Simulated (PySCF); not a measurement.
## Finite-field polarisability of O²⁺ (oxygen, charge +2)

[He] 2s2 2p2, high-spin 3P determinant. Calculation: PySCF 2.14, in aug-cc-pVTZ with one added diffuse shell each of s, p, d, f type (6s5p4d3f, 62 functions); the non-relativistic Hamiltonian (point nucleus). Frozen: 1s2. Energy changes in a uniform field (μhartree):

```
axis  F (au)        HF       MP2      CCSD   CCSD(T)
   x    0.01   -95.831   -88.077   -87.598   -87.599
   x    0.02  -383.304  -352.348  -350.408  -350.410
   y   0.011  -105.318  -100.486   -98.873   -98.838
   y   0.022  -421.254  -401.954  -395.498  -395.358
```

By symmetry the remaining axis equals y.

(1) Derive α along x at CCSD(T) from the two fields.

(2) And the mean polarisability at each level?

## Answers

(1) With ΔE = −αF²/2 − γF⁴/24, α = −(16 ΔE(F) − ΔE(2F))/(6F²) = 1.752 bohr³.

(2) The components xx, yy, zz at CCSD(T) are 1.752, 1.634, 1.634, the third axis being equal by symmetry to one of the two computed. Means: HF 1.799, MP2 1.694, CCSD 1.673, CCSD(T) 1.673 bohr³.
